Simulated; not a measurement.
Problem. Charge is removed step by step from the 4p3/2 level of the selenium ion Se+, starting from [Ar] 3d10 4s2 4p(1/2: 2, 3/2: 1). Calculated with a radial shooting solver on a logarithmic mesh with Libxc functionals: Dirac Kohn-Sham, LDA (Slater exchange, Perdew-Wang correlation), spin-unpolarised, spherical densities, point nucleus. At the starting occupation the eigenvalue is -15.364 eV. Estimate the energy to remove one whole electron from this level, the eigenvalue at the end, and how far E(n) bends from a straight line.

Solution. Delta-SCF 20.310 eV; final eigenvalue -25.428 eV; the deviation from the straight line is -1.259 eV at 0.5 electron removed, the largest on the grid computed. Slater's transition state (half an electron removed) gives 20.267 eV. Integrating minus the eigenvalue over the occupation (Janak's theorem) gives 20.310 eV. The mean slope of the eigenvalue, de/dn, is 10.1 eV per electron. Ionisation energy of Se+ in the NIST Atomic Spectra Database: 21.20 eV (measured).

Beside tabulated values, note that spin-unpolarised runs miss the spin-polarisation part of the exchange energy of open shells.

Run times: 11 timed runs behind this took 0.1 to 0.11 s of wall time each (median 0.1 s), on one thread (processor not recorded).
